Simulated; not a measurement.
Reactions of C$_{3}$H$_{9}$NSi (`C=CN(C)[SiH3]`).

Isolated molecules relaxed with PBE0-D4/def2-TZVP; ΔE leaves out vibrations. CCSD(T)/CBS is the MP2 limit (def2-TZVPP, def2-QZVPP) plus CCSD(T) − MP2 in def2-TZVPP, frozen cores. This one scheme is used for every species. DFT in def2-TZVPP. B3LYP here is the variant with VWN-RPA as its local correlation; programs differ in this. For Ga, Mg outer-core shells are correlated without core-valence functions, which leaves a few kJ/mol of doubt a bond. Scalar relativity is left out up to krypton. One conformer a species, not always the lowest.

```json
{"reaction": "`C=CN(C)[SiH3]` + `CNCSC` → `CNCS[SiH3]` + `C=CN(C)C`", "CCSD(T)/CBS(def2) (kJ/mol)": "7"}
{"reaction": "`C=CN(C)[SiH3]` → `CCC(=N)[SiH3]`", "CCSD(T)/CBS(def2) (kJ/mol)": "?"}
{"reaction": "`C=CN(C)[SiH3]` + `O[Si](Cl)(Cl)Cl` → `[SiH3]O[Si](Cl)(Cl)Cl` + `C=CNC`", "CCSD(T)/CBS(def2) (kJ/mol)": "-50"}
{"reaction": "`C=CN(C)[SiH3]` + `CCS` → `C=CSCC` + `CN[SiH3]`", "CCSD(T)/CBS(def2) (kJ/mol)": "?"}
{"reaction": "`C=CN(C)[SiH3]` + `COB(O)S` → `COB(S)O[SiH3]` + `C=CNC`", "CCSD(T)/CBS(def2) (kJ/mol)": "-30"}
{"reaction": "`C=CN(C)[SiH3]` + `[CH]1=[N][AlH]1` → `C[C]1=[N][AlH]1` + `C=CN[SiH3]`", "CCSD(T)/CBS(def2) (kJ/mol)": "-56"}
{"reaction": "`C=CN(C)[SiH3]` + `[OH][MgH]` → `[MgH][O][SiH3]` + `C=CNC`", "CCSD(T)/CBS(def2) (kJ/mol)": "?"}
{"reaction": "`C=CN(C)[SiH3]` + `CN[SiH2]O` → `CN[SiH2]OC` + `C=CN[SiH3]`", "CCSD(T)/CBS(def2) (kJ/mol)": "33"}
{"reaction": "`C=CN(C)[SiH3]` + `C=NCO` → `C=NCO[SiH3]` + `C=CNC`", "CCSD(T)/CBS(def2) (kJ/mol)": "-33"}
{"reaction": "`C=CN(C)[SiH3]` + `[OH][Ga]([OH])[Cl]` → `[OH][Ga]([Cl])[O][SiH3]` + `C=CNC`", "CCSD(T)/CBS(def2) (kJ/mol)": "-42"}
```

(1) Fill in the missing values. (An estimate is asked.)

Largest T1 diagnostic: 0.019, for `[CH]1=[N][AlH]1`.

Answers

(1) Computed: `C=CN(C)[SiH3]` → `CCC(=N)[SiH3]`: +31.9 kJ/mol; `C=CN(C)[SiH3]` + `CCS` → `C=CSCC` + `CN[SiH3]`: +5.3 kJ/mol; `C=CN(C)[SiH3]` + `[OH][MgH]` → `[MgH][O][SiH3]` + `C=CNC`: -65.9 kJ/mol.

Wall times of runs on species here (4 to 14 atoms): PBE0-D4/def2-TZVPP single point (24 runs), 0.4 to 6.5 s each on 2 to 4 threads, plus one NVIDIA H100 GPU for 4 of the runs; PBE0-D4/def2-TZVP vibrational analysis (15 runs), 4.2 s to 4.3 min each on 2 to 4 threads, plus one NVIDIA H100 GPU for one of the runs. They ran on various AMD EPYC, Arm Neoverse and Intel Xeon processors (where recorded). Some hosts and some GPUs were shared with other jobs. The program was a development build.
